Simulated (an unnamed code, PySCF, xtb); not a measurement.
Gas-phase reaction R1 → P1, each structure at its B3LYP-D3(BJ)/def2-TZVP stationary point, reached from a drawn start; harmonic modes at that level show minima.
R1, FH7OSiSn (SMILES F.[SiH3][O][SnH3]) (charge 0, multiplicity 1):
```json
[
 {"atom": "Si", "x (Å)": "-1.7035", "y (Å)": "-0.3595", "z (Å)": "0.1278"},
 {"atom": "O", "x (Å)": "-0.1696", "y (Å)": "0.0943", "z (Å)": "-0.2697"},
 {"atom": "Sn", "x (Å)": "1.5861", "y (Å)": "-0.0514", "z (Å)": "0.7015"},
 {"atom": "H", "x (Å)": "-2.1417", "y (Å)": "0.3251", "z (Å)": "1.3689"},
 {"atom": "H", "x (Å)": "-2.5948", "y (Å)": "0.0115", "z (Å)": "-0.9914"},
 {"atom": "H", "x (Å)": "-1.7679", "y (Å)": "-1.8234", "z (Å)": "0.3591"},
 {"atom": "H", "x (Å)": "1.1823", "y (Å)": "-0.8197", "z (Å)": "2.1725"},
 {"atom": "H", "x (Å)": "2.5572", "y (Å)": "-1.0014", "z (Å)": "-0.3192"},
 {"atom": "H", "x (Å)": "2.1003", "y (Å)": "1.5570", "z (Å)": "0.8917"},
 {"atom": "F", "x (Å)": "0.7120", "y (Å)": "1.2436", "z (Å)": "-2.3769"},
 {"atom": "H", "x (Å)": "0.2396", "y (Å)": "0.8238", "z (Å)": "-1.6644"}
]
```
P1, FH7OSiSn (SMILES F[SiH3].[OH][SnH3]) (charge 0, multiplicity 1):
| atom | x (Å) | y (Å) | z (Å) |
|---|---|---|---|
| Si | -1.7343 | -0.2720 | 1.0887 |
| F | -0.2048 | -0.0601 | 1.5722 |
| H | -2.2470 | 0.9566 | 0.4624 |
| H | -1.8303 | -1.4536 | 0.2143 |
| H | -2.4879 | -0.5369 | 2.3376 |
| O | -0.0798 | 0.2720 | -1.1776 |
| Sn | 1.8544 | 0.2758 | -0.6757 |
| H | -0.2399 | -0.0382 | -2.0738 |
| H | 2.7067 | 0.4506 | -2.1563 |
| H | 2.2179 | -1.2179 | 0.0656 |
| H | 2.0449 | 1.6237 | 0.3425 |

```
level                                                     reaction energy (kcal/mol)
--------------------------------------------------------  --------------------------
GFN2-xTB                                                                       -9.51
HF/def2-SVPD                                                                   -0.55
HF/def2-QZVPPD                                                                 -2.50
SVWN5/def2-TZVPPD                                                               1.81
PBE-D3(BJ)/def2-TZVPPD                                                          0.18
BLYP/def2-TZVPPD                                                               -0.81
r2SCAN-D4/def2-TZVPPD                                                          -1.06
PBE0-D3(BJ)/def2-TZVPPD                                                         0.25
BHLYP-D4/def2-TZVPPD                                                           -0.85
CAM-B3LYP/def2-TZVPPD                                                          -0.68
wB97X-V/def2-TZVPPD                                                            -1.22
MP2/def2-SVPD                                                                   1.34
CCSD(T)/def2-TZVPPD                                                            -0.57
MP2/CBS(def2-TZVPPD, def2-QZVPPD) + ΔCCSD(T)/def2-TZVPPD                       -0.69
```

P less R. No zero-point or thermal terms; no spin–orbit coupling. One arrangement of each flexible species, with no search for the lowest. No counterpoise correction.

Cores are frozen in the correlated methods. In cc and def2 sets filled d and f shells under p-block atoms count as core. CBS(a, b) extrapolates the correlation energy as X⁻³ and adds the Hartree–Fock energy of set b.

Programs: the unnamed code with Gaussian orbitals; PySCF for the D3/D4 terms; xtb for the GFN methods. All values are computed, each at the level named. Elements past Kr take the def2 small-core potentials, without spin–orbit coupling.
